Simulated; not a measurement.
Species: Ca XII. Configuration: [He] 2s2 2p5 (the NIST ground configuration).

Method: Dirac Kohn-Sham, PBE, spin-unpolarised, spherical densities, point nucleus; open shells are shared between the two j in proportion to 2j + 1; computed with a radial shooting solver on a logarithmic mesh with Libxc functionals.

Energy parts (Ry):
| part | energy |
|---|---|
| total | -1243.17838 |
| kinetic | 1254.08755 |
| electron-nucleus | -2737.62337 |
| Hartree | 295.67643 |
| exchange-correlation | -55.31899 |

Orbitals (lengths in bohr, moments of r in powers of bohr; <r^-3> diverges for s and p1/2; r(max) is where P^2 peaks):
[
 {"orbital": "1s1/2", "occ.": "2", "eigenvalue (Ry)": "-314.6126", "r(max)": "0.05025", "<1/r>": "19.76", "<r^-3>": "-", "small-component weight": "5.12e-03"},
 {"orbital": "2s1/2", "occ.": "2", "eigenvalue (Ry)": "-51.61880", "r(max)": "0.2943", "<1/r>": "4.199", "<r^-3>": "-", "small-component weight": "9.20e-04"},
 {"orbital": "2p1/2", "occ.": "1.66667", "eigenvalue (Ry)": "-46.41579", "r(max)": "0.2385", "<1/r>": "4.132", "<r^-3>": "-", "small-component weight": "8.98e-04"},
 {"orbital": "2p3/2", "occ.": "3.33333", "eigenvalue (Ry)": "-46.11801", "r(max)": "0.2404", "<1/r>": "4.090", "<r^-3>": "200.9", "small-component weight": "8.91e-04"},
 {"orbital": "3s1/2", "occ.": "0", "eigenvalue (Ry)": "-18.69188", "r(max)": "0.8464", "<1/r>": "1.599", "<r^-3>": "-", "small-component weight": "3.00e-04"},
 {"orbital": "3p1/2", "occ.": "0", "eigenvalue (Ry)": "-17.17248", "r(max)": "0.8337", "<1/r>": "1.547", "<r^-3>": "-", "small-component weight": "2.85e-04"},
 {"orbital": "3p3/2", "occ.": "0", "eigenvalue (Ry)": "-17.10935", "r(max)": "0.8373", "<1/r>": "1.538", "<r^-3>": "42.54", "small-component weight": "2.83e-04"}
]

The highest occupied level is 2p3/2 at -627.47 eV. For comparison, the ionisation energy in NIST's Atomic Spectra Database is 658 eV (semi-empirical). In exact Kohn-Sham theory the highest level is minus the ionisation energy, but local and semilocal functionals leave it too shallow, through self-interaction and a potential that decays too fast; potentials with the right tail come closer.

Beside tabulated values, note that spin-unpolarised runs miss the spin-polarisation part of the exchange energy of open shells.

Time and hardware: the run behind this took 0.05 s of wall time on one thread (processor not recorded).
